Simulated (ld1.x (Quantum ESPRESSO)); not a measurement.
**Pu: one change to a TM semilocal potential, before and after**

ld1.x (Quantum ESPRESSO) 7.5 input, shortened:

```
&input
   title='Pu', zed=94., rel=1, dft='PBE', iswitch=3,
   config='[Rn] 5f6 6d0 7s0 7p0'
 /
 &inputp
   pseudotype=1, tm=.true., lloc=1,
   nlcc=.false.
 /
4
6S  1  0   2.00   0.00  2.15  2.15  0.0
6D  3  2   0.00   0.00  3.15  3.15  0.0
5F  4  3   6.00   0.00  1.35  1.35  0.0
6P  2  1   6.00   0.00  3.00  3.00  0.0
 &test
   configts(1)='5f6 6s2 6p6 6d0 7s0 7p0'
 /
```

All-electron outer shells of the reference configuration (PBE, scalar-relativistic, ld1.x):

```csv
shell,level (eV),outermost node (bohr),outermost maximum (bohr)
5p,-236.20,0.39,0.67
5d,-119.20,0.41,0.76
6s,-62.41,0.75,1.29
6p,-35.74,0.85,1.56
5f,-15.21,0.42,0.99
7s,-14.60,1.68,3.18
6d,-13.14,1.03,2.27
7p,-9.71,2.11,4.08
```

Change: core correction a·sin(br)/r model core inside 1.30 bohr.

Cutoffs: the cutoffs (Ry, on a coarse ladder) from which the occupation-weighted sum of valence levels, in a spherical-Bessel basis at the reference potential, stays within 10 and 1 mRy of its value at 400 Ry; they do not see the model core or the augmentation charge, which bear on the density cutoff. Errors are all-electron minus pseudo energies relative to the spin-unpolarised reference configuration.

Question: How do hardness, ghosts and transferability respond?

Answer: The potential gets neither clearly harder nor softer (120 Ry and 140 Ry → 120 Ry and 140 Ry); both files keep a bound ghost (p); of the 6 tests that both files solve, the error grows in 0 and shrinks in 1 by more than 15 % and 0.3 meV (median size 853.0 → 827.3 meV). A semilocal file is local in each channel, so a ghost entry of none says nothing of the separable form that plane-wave codes build from it. A model core, the more so a compact one, raises the density cutoff, which this test does not measure.

```csv
quantity,base,changed
"cutoff, loose",120 Ry,120 Ry
"cutoff, tight",140 Ry,140 Ry
bound ghosts,p (extra level of the local part),p (extra level of the local part)
"tests counted (converged, no solver errors)",6 of 7,6 of 7
"error for 5f6 6s2 6p6 6d0 7s2 7p0, meV [ΔE -18.05 eV]",+1682,+1670
"error for 5f6 6s2 6p6 6d0 7s1 7p0, meV [ΔE -11.72 eV]",+1113,+1109
"error for 5f5 6s2 6p6 6d0 7s0 7p0, meV [ΔE 21.66 eV]",+140,+132
"error for 5f7 6s2 6p6 6d0 7s0 7p0, meV [ΔE -9.64 eV]",+8.6,+6.4
"error for 5f4 6s2 6p6 6d0 7s0 7p0, meV [ΔE 57.31 eV]",+593,+546
"error for 5f6 6s2 6p6 6d0 7s1.5 7p0, meV [ΔE -15.52 eV]",+1454,+1445
s: phases at 3.41 bohr within 0.05 rad from the reference energy up to (Ry; the scan ends near 5),-1.9,-1.9
p: phases at 3.41 bohr within 0.05 rad from the reference energy up to (Ry; the scan ends near 5),-1.1,-1.1
d: phases at 3.41 bohr within 0.05 rad from the reference energy up to (Ry; the scan ends near 5),0.9,0.9
f: phases at 3.41 bohr within 0.05 rad from the reference energy up to (Ry; the scan ends near 5),4.0,4.0
```

Base: Tests not counted: 5f6 6s2 6p6 6d0 7s0 7p2 (solver errors, printed error -7.4 eV). These tests converged, but a pseudo level misses the all-electron one widely, so the file describes the atom poorly there or has found another state: 5f6 6s2 6p6 6d0 7s2 7p0: 5f by 1.0 eV; 5f5 6s2 6p6 6d0 7s0 7p0: empty 7s by 2.4 eV; 5f4 6s2 6p6 6d0 7s0 7p0: empty 7p by 15.2 eV. Changed file: Tests not counted: 5f6 6s2 6p6 6d0 7s0 7p2 (solver errors, printed error -7.4 eV). These tests converged, but a pseudo level misses the all-electron one widely, so the file describes the atom poorly there or has found another state: 5f6 6s2 6p6 6d0 7s2 7p0: 5f by 1.0 eV; 5f5 6s2 6p6 6d0 7s0 7p0: empty 7s by 2.4 eV; 5f4 6s2 6p6 6d0 7s0 7p0: empty 7p by 15.2 eV. A true bound ghost makes a file unfit for plane-wave use even where its test errors are small: the radial tests pick states by their node count and pass the ghost by. Where a test does run into it, the solver fails or the error is huge.

The phases are scanned on a grid, which can step over a narrow ghost, so a range of agreement may be shorter than given.

Run times: of two timed runs behind this, the shorter took 2.6 s of wall time and the longer 2.7 s, on one thread (processor not recorded).
